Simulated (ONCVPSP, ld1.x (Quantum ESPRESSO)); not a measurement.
Hardness and transferability of assorted potentials

Generated with ld1.x 7.5 (TM, RRKJ, ultrasoft, PAW), atompaw 4.2 or ONCVPSP 4.0.1. The cutoff is in Ry: for ld1.x and atompaw files where the sum of valence levels is converged to 10 mRy in a Bessel basis, for ONCV files where the hardest occupied wave has 1 mHa per electron of residual kinetic energy. The error is the largest all-electron minus pseudo excitation energy over each file’s own four to seven test configurations (ionisations up to +4, promotions, holes and added fractions of an electron), all of which were solved. The labels leave out finer settings (local radius, basis sizes, second energies), which also bear on the numbers. Spin-polarised tests are not counted. The rows are a selection from randomly drawn settings: files with unsolved tests, undetermined cutoffs or missed reference levels are left out.

A true bound ghost makes a file unfit for plane-wave use even where its test errors are small: the radial tests pick states by their node count and pass the ghost by.

| element | potential | cutoff (Ry) | largest error (meV) | bound ghosts |
| --- | --- | --- | --- | --- |
| Li | TM, PBE, scalar-relativistic, rc 2.00/4.20/3.20 (spd), local d, core correction yes, reference 2s1 2p0 | 6 | +4.6 | none |
| Ce | ONCV, PBEsol, scalar-relativistic, rc 2.10/1.95/3.20/1.70 (spdf), local smoothed, core correction yes, reference 4f0.5 5s2 5p6 5d1.5 6s2, qcut 6.1/5.1/5/11.9, projectors 3/2/1/1 | 109 | +32 | none |
| Pr | TM, revPBE, scalar-relativistic, rc 3.40/3.55/2.45 (spd), local s, core correction yes, reference 5d1 6s1 6p0 | 12 | -103 | none |
| Sm | ONCV, Wu-Cohen, scalar-relativistic, rc 2.70/2.55/2.95 (spd), local smoothed, core correction yes, reference 5s2 5p6 5d1 6s1.75 6p0.25, qcut 3.7/5.8/6.1, projectors 2/2/2 | 16 | -4.7 | s |
| Pa | ONCV, PBEsol, scalar-relativistic, rc 2.80/2.45/4.00/1.55 (spdf), local smoothed, core correction yes, reference 5f2 6s2 6p6 6d1 7s1, qcut 5.4/6.3/3.1/11.6, projectors 3/2/3/2 | 91 | -49 | none |
| Es | ONCV, LDA (Perdew-Wang 92), scalar-relativistic, rc 2.45/2.55/2.40/1.15 (spdf), local smoothed, core correction yes, reference 5f10 6s2 6p6 6d1 7s2, qcut 4.6/5.7/3.4/14, projectors 2/3/2/2 | 154 | -117 | s |

Task: Fill in the row for N: ONCV, PBEsol, scalar-relativistic, rc 1.05/1.35/1.35 (spd), local smoothed, core correction yes, reference 2s1 2p4, qcut 6.8/9.8/6.8, projectors 3/2/2.

Result: cutoff 66 Ry, largest error +114 meV, bound ghosts: none.

Task: Fill in the row for Nb: RRKJ, PBE, scalar-relativistic, rc 3.05/1.85/2.70 (spd), local s, core correction yes, reference 4p6 4d3.5 5s0 5p0.

Result: cutoff 35 Ry, largest error -539 meV, bound ghosts: none.

Time and hardware: 8 timed runs behind this took 1.6 to 6.2 s of wall time each (median 4.7 s), on one thread (processor not recorded).
